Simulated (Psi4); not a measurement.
GeNH2F (SMILES [NH2][Ge][F]): methods side by side

GeNH2F has 5 atoms, charge 0, and is taken as a singlet. SMILES: `[NH2][Ge][F]`. Geometry: relaxed at PBE0-D4/def2-TZVP. This is one conformer, not always the lowest.

```xyz
5

N    -0.4777    0.3476   -0.2047
Ge    0.4341   -0.3052    1.2172
F     1.5983   -1.2039    0.2355
H    -1.2801    0.9526   -0.1306
H    -0.2245    0.1353   -1.1587
```

Each level gives the energy change with the N1–H4 bond stretched from 1.008 to 1.310 Å (eV). The values are calculated.

| level | kind | program | value (eV) | less CCSD(T)/cc-pVDZ | CPU time (all runs) |
| --- | --- | --- | --- | --- | --- |
| SVWN5/cc-pVDZ (restricted) | LDA | Psi4 | 0.99 | -0.10 | 48 s |
| BLYP/cc-pVDZ (restricted) | GGA | Psi4 | 0.96 | -0.13 | 56 s |
| M06-L/cc-pVDZ (restricted) | meta-GGA | Psi4 | 1.13 | +0.04 | 75 s |
| TPSS/cc-pVDZ (restricted) | meta-GGA | Psi4 | 1.01 | -0.08 | 86 s |
| B3LYP/cc-pVDZ (restricted) | global hybrid | Psi4 | 1.08 | -0.01 | 36 s |
| CAM-B3LYP/cc-pVDZ (restricted) | range-separated hybrid | Psi4 | 1.13 | +0.04 | 32 s |
| CCSD(T)/cc-pVDZ (restricted) | coupled cluster or CI | Psi4 | 1.09 | 0.00 | 40 s |
| CCSD/cc-pVDZ (restricted) | coupled cluster or CI | Psi4 | 1.12 | +0.03 | 37 s |

CCSD(T)/cc-pVDZ (restricted) is the highest level here, not the true value. All-electron rows without a relativistic Hamiltonian named are non-relativistic. The first shape isn't each level's own minimum. The values span 0.96 to 1.13 eV. In the correlated wave-function rows the outer d shell of Ge is correlated, in sets not made for it. Times are those of the runs behind each value, whatever else they computed, on shared processors of several kinds: orders of magnitude only.

Hardware used for the timed runs behind this: one thread of Intel Xeon Platinum 8375C (Ice Lake) or Intel Xeon Platinum 8488C (Sapphire Rapids). The hosts were shared with other jobs.
